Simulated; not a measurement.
Values are calculated unless marked as measured or tabulated.
Task: These are the eigenvalues of the occupied orbitals of an atom or ion with whole-number occupations (eV). Level of theory: scalar-relativistic Kohn-Sham, BLYP, spin-polarised, spherical densities, point nucleus (a radial shooting solver on a logarithmic mesh with Libxc functionals).

1s: -101434.4
2s: -18560.31
2p: -15682.67
3s: -4581.889
3p: -3771.337
3d: -3009.200
4s: -1112.133
4p: -846.9791
4d: -560.3657
4f: -249.2172
5s: -226.9042
5p: -148.5936
5d: -62.6772
6s: -33.5859
6p: -17.2208

Which element is it, and in what charge state? The configuration may be excited. Open shells, if any, are filled with parallel spins first.

Result: Z = 87, francium, charge +1: Fr+ in [Rn]. The list shows which subshells hold electrons but not how many an open one holds; the 1s level, -3727.6 hartree, gives Z - s = 86.3 by -(Z - s)^2/2, which with screening and relativity narrows Z to a few neighbours, and the depths of the outer levels then fix element, charge and occupations together.

Cost: the calculation behind this took 0.41 s of wall time on one thread (processor not recorded).
